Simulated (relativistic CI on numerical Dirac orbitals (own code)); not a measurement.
# Energy levels of Ds LXVI

Calculated at this level of theory: Dirac-Coulomb-Breit CI, orbitals from a KLI potential per configuration, model QED, unscaled Slater integrals (own radial code, finite nucleus).

Configuration list (outside the closed core [Ar] 3d10): 4s2 4p6 4d9, 4s2 4p6 4d8 4f, 4s2 4p5 4d10, 4s2 4p5 4d9 4f, 4s 4p6 4d10, 4s 4p6 4d9 4f, 4s2 4p6 4d8 5s, 4s2 4p6 4d7 4f 5s, 4s2 4p6 4d8 5p, 4s2 4p6 4d8 5d, 4s2 4p5 4d9 5s, 4s2 4p6 4d7 5s2, 4s2 4p6 4d6 4f 5s2, 4s2 4p5 4d7 4f 5s2, 4s 4p6 4d7 4f 5s2. Double excitations out of closed p, d and f shells are left out; levels of such configurations are missing from the list, as are those of other unlisted configurations, and high levels can miss mixing partners.

The lowest level is 4s2 4p6 4d9 2D_5/2, with 100 % of that term; Hund's rules for 4s2 4p6 4d9 give 2D with J = 5/2, in agreement.

```
No.   Configuration  Term     J   E (eV)    %  Lifetime (s)         jj configuration (%)
  1     4s2 4p6 4d9    2D   5/2    0.000  100                              4d5/2^5 (100)
  2     4s2 4p6 4d9    2D   3/2  138.341  100      4.52e-08        4d3/2^3 4d5/2^6 (100)
  3  4s2 4p6 4d8 4f   2F°   5/2  365.625   29      4.15e-10          4d5/2^4 4f5/2 (100)
  4  4s2 4p6 4d8 4f   4P°   3/2  368.539   35      4.06e-11           4d5/2^4 4f5/2 (99)
  5  4s2 4p6 4d8 4f   4F°   7/2  369.820   37      1.25e-10           4d5/2^4 4f5/2 (97)
  6  4s2 4p6 4d8 4f   2I°  13/2  372.486   46                        4d5/2^4 4f5/2 (100)
  7  4s2 4p6 4d8 4f   4G°   9/2  374.776   32      4.67e-04           4d5/2^4 4f5/2 (99)
  8  4s2 4p6 4d8 4f   2F°   5/2  375.823   38      6.69e-10           4d5/2^4 4f5/2 (97)
  9  4s2 4p6 4d8 4f   4H°  11/2  377.144   35      2.12e-03           4d5/2^4 4f5/2 (99)
 10  4s2 4p6 4d8 4f   2G°   7/2  381.190   34      1.48e-07           4d5/2^4 4f5/2 (99)
 11  4s2 4p6 4d8 4f   2D°   3/2  382.362   47      1.10e-09           4d5/2^4 4f5/2 (99)
 12  4s2 4p6 4d8 4f   2H°   9/2  385.510   37      3.40e-04           4d5/2^4 4f5/2 (99)
 13  4s2 4p6 4d8 4f   2P°   1/2  386.506   50      1.83e-07          4d5/2^4 4f5/2 (100)
 14  4s2 4p6 4d8 4f   2F°   5/2  398.929   55      6.06e-09           4d5/2^4 4f5/2 (98)
 15  4s2 4p6 4d8 4f   4I°  15/2  411.905   82      2.60e-06          4d5/2^4 4f7/2 (100)
 16  4s2 4p6 4d8 4f   2P°   1/2  412.884   46      2.35e-09          4d5/2^4 4f7/2 (100)
 17  4s2 4p6 4d8 4f   2G°   9/2  413.603   53      1.01e-06           4d5/2^4 4f7/2 (99)
 18  4s2 4p6 4d8 4f   4H°  13/2  416.167   68      2.43e-06          4d5/2^4 4f7/2 (100)
 19  4s2 4p6 4d8 4f   2F°   7/2  419.741   50      1.70e-09           4d5/2^4 4f7/2 (99)
 20  4s2 4p6 4d8 4f   2H°  11/2  420.140   47      1.87e-06           4d5/2^4 4f7/2 (99)
 21  4s2 4p6 4d8 4f   2P°   3/2  423.986   38      5.39e-12           4d5/2^4 4f7/2 (87)
 22  4s2 4p6 4d8 4f   2G°   9/2  427.223   47      1.63e-06           4d5/2^4 4f7/2 (99)
 23  4s2 4p6 4d8 4f   2D°   5/2  430.847   48      4.87e-10           4d5/2^4 4f7/2 (98)
 24  4s2 4p6 4d8 4f   4G°  11/2  431.277   50      1.53e-06          4d5/2^4 4f7/2 (100)
 25  4s2 4p6 4d8 4f   2D°   3/2  435.316   38      5.12e-12           4d5/2^4 4f7/2 (97)
 26  4s2 4p6 4d8 4f   2F°   7/2  443.723   53      2.00e-10           4d5/2^4 4f7/2 (99)
 27  4s2 4p6 4d8 4f   2F°   5/2  446.199   26      5.90e-13           4d5/2^4 4f7/2 (84)
 28  4s2 4p6 4d8 4f   2F°   7/2  446.499   29      5.90e-13           4d5/2^4 4f7/2 (82)
 29    4s2 4p5 4d10   2P°   3/2  474.458   66      1.09e-12                 4p3/2^3 (66)
 30  4s2 4p6 4d8 4f   4F°   3/2  500.206   74      1.59e-10   4d3/2^3 4d5/2^5 4f5/2 (98)
 31  4s2 4p6 4d8 4f   4D°   1/2  505.234   42      1.08e-10   4d3/2^3 4d5/2^5 4f5/2 (98)
 32  4s2 4p6 4d8 4f   4G°   5/2  505.995   38      5.91e-11   4d3/2^3 4d5/2^5 4f5/2 (97)
 33  4s2 4p6 4d8 4f   4I°  11/2  508.145   61      3.50e-08  4d3/2^3 4d5/2^5 4f5/2 (100)
 34  4s2 4p6 4d8 4f   4H°   9/2  509.568   48      3.51e-08   4d3/2^3 4d5/2^5 4f5/2 (99)
 35  4s2 4p6 4d8 4f   4D°   3/2  509.721   31      6.17e-11   4d3/2^3 4d5/2^5 4f5/2 (97)
 36  4s2 4p6 4d8 4f   4H°   7/2  510.428   36      6.98e-11   4d3/2^3 4d5/2^5 4f5/2 (99)
 37  4s2 4p6 4d8 4f   2K°  13/2  512.130   76      1.39e-07  4d3/2^3 4d5/2^5 4f5/2 (100)
 38  4s2 4p6 4d8 4f   2G°   9/2  515.213   30      6.58e-08   4d3/2^3 4d5/2^5 4f5/2 (99)
 39  4s2 4p6 4d8 4f   2F°   5/2  516.917   31      3.06e-09   4d3/2^3 4d5/2^5 4f5/2 (99)
 40  4s2 4p6 4d8 4f   4D°   1/2  519.978   59      2.01e-08   4d3/2^3 4d5/2^5 4f5/2 (97)
 41  4s2 4p6 4d8 4f   2F°   7/2  520.008   42      3.08e-11   4d3/2^3 4d5/2^5 4f5/2 (98)
 42  4s2 4p6 4d8 4f   4D°   3/2  525.372   49      5.51e-11   4d3/2^3 4d5/2^5 4f5/2 (98)
 43  4s2 4p6 4d8 4f   4G°   5/2  527.185   36      3.45e-11   4d3/2^3 4d5/2^5 4f5/2 (98)
 44  4s2 4p6 4d8 4f   2I°  11/2  527.430   68      1.16e-07   4d3/2^3 4d5/2^5 4f5/2 (99)
 45  4s2 4p6 4d8 4f   4G°   7/2  528.317   48      4.63e-11   4d3/2^3 4d5/2^5 4f5/2 (99)
 46  4s2 4p6 4d8 4f   2H°   9/2  530.865   52      1.02e-07   4d3/2^3 4d5/2^5 4f5/2 (99)
 47  4s2 4p6 4d8 4f   4F°   9/2  546.834   54      4.76e-08   4d3/2^3 4d5/2^5 4f7/2 (99)
 48  4s2 4p6 4d8 4f   4P°   1/2  549.284   30      1.35e-10   4d3/2^3 4d5/2^5 4f7/2 (99)
 49  4s2 4p6 4d8 4f   4I°  13/2  550.126   59      3.26e-08  4d3/2^3 4d5/2^5 4f7/2 (100)
 50  4s2 4p6 4d8 4f   2G°   7/2  551.199   41      1.33e-08   4d3/2^3 4d5/2^5 4f7/2 (99)
 51  4s2 4p6 4d8 4f   2D°   3/2  551.764   34      2.68e-11   4d3/2^3 4d5/2^5 4f7/2 (99)
 52  4s2 4p6 4d8 4f   4H°  11/2  553.110   47      3.52e-08  4d3/2^3 4d5/2^5 4f7/2 (100)
 53  4s2 4p6 4d8 4f   4P°   5/2  553.706   34      5.18e-12   4d3/2^3 4d5/2^5 4f7/2 (97)
 54  4s2 4p6 4d8 4f   2K°  15/2  554.493   82      1.25e-07  4d3/2^3 4d5/2^5 4f7/2 (100)
 55  4s2 4p6 4d8 4f   2F°   7/2  556.792   38      8.41e-11   4d3/2^3 4d5/2^5 4f7/2 (99)
 56  4s2 4p6 4d8 4f   2F°   5/2  558.678   51      5.45e-12   4d3/2^3 4d5/2^5 4f7/2 (97)
 57  4s2 4p6 4d8 4f   4G°  11/2  559.366   37      5.47e-08  4d3/2^3 4d5/2^5 4f7/2 (100)
 58  4s2 4p6 4d8 4f   2H°   9/2  559.857   37      4.06e-08   4d3/2^3 4d5/2^5 4f7/2 (99)
 59  4s2 4p6 4d8 4f   2F°   7/2  564.375   81      8.15e-14   4d3/2^3 4d5/2^5 4f5/2 (84)
 60  4s2 4p6 4d8 4f   2D°   5/2  564.852   73      8.64e-14   4d3/2^3 4d5/2^5 4f5/2 (82)
 61  4s2 4p6 4d8 4f   2D°   3/2  565.826   46      2.06e-11   4d3/2^3 4d5/2^5 4f7/2 (97)
 62  4s2 4p6 4d8 4f   4G°   9/2  568.795   54      4.46e-08  4d3/2^3 4d5/2^5 4f7/2 (100)
 63  4s2 4p6 4d8 4f   2I°  13/2  568.899   83      1.12e-07  4d3/2^3 4d5/2^5 4f7/2 (100)
 64  4s2 4p6 4d8 4f   4D°   7/2  569.771   51      2.32e-11   4d3/2^3 4d5/2^5 4f7/2 (99)
 65  4s2 4p6 4d8 4f   2D°   5/2  571.337   46      6.93e-12   4d3/2^3 4d5/2^5 4f7/2 (97)
 66  4s2 4p6 4d8 4f   2G°   9/2  571.610   66      1.09e-07  4d3/2^3 4d5/2^5 4f7/2 (100)
 67  4s2 4p6 4d8 4f   2G°   7/2  571.795   41      5.01e-11   4d3/2^3 4d5/2^5 4f7/2 (99)
 68  4s2 4p6 4d8 4f   2H°  11/2  572.369   67      1.01e-07  4d3/2^3 4d5/2^5 4f7/2 (100)
 69  4s2 4p6 4d8 4f   2P°   3/2  573.154   60      6.23e-14   4d3/2^3 4d5/2^5 4f5/2 (72)
 70  4s2 4p6 4d8 4f   2F°   5/2  585.688   43      5.11e-13   4d3/2^3 4d5/2^5 4f7/2 (80)
```

Energies count from the lowest computed level; ° marks odd parity; lifetimes are radiative, by E1, M1, E2, M2, E3 decay to levels of this space only; some are left blank where a channel outside the calculation adds to the decay or the decay crosses a small, uncertain gap. Filled j subshells are mostly left out of the jj labels.

The mean weight of the leading LS term, summed over parents, in these 70 levels is 50 %, and that of the leading jj configuration (from the same eigenvectors) 97 %, so jj coupling describes them better and the LS labels are nominal.

At this charge energies of transitions that change n are usually good to better than 1 %, and those within a shell (Δn = 0) to a few per cent.

LS names give the leading component of a level, which can be under half, so a name can repeat, a term be missing and a line seem to break the LS rules.

Run time: the calculation behind this took 1.8 s (wall time) on one thread of Arm Neoverse V2. The host was shared with other jobs.
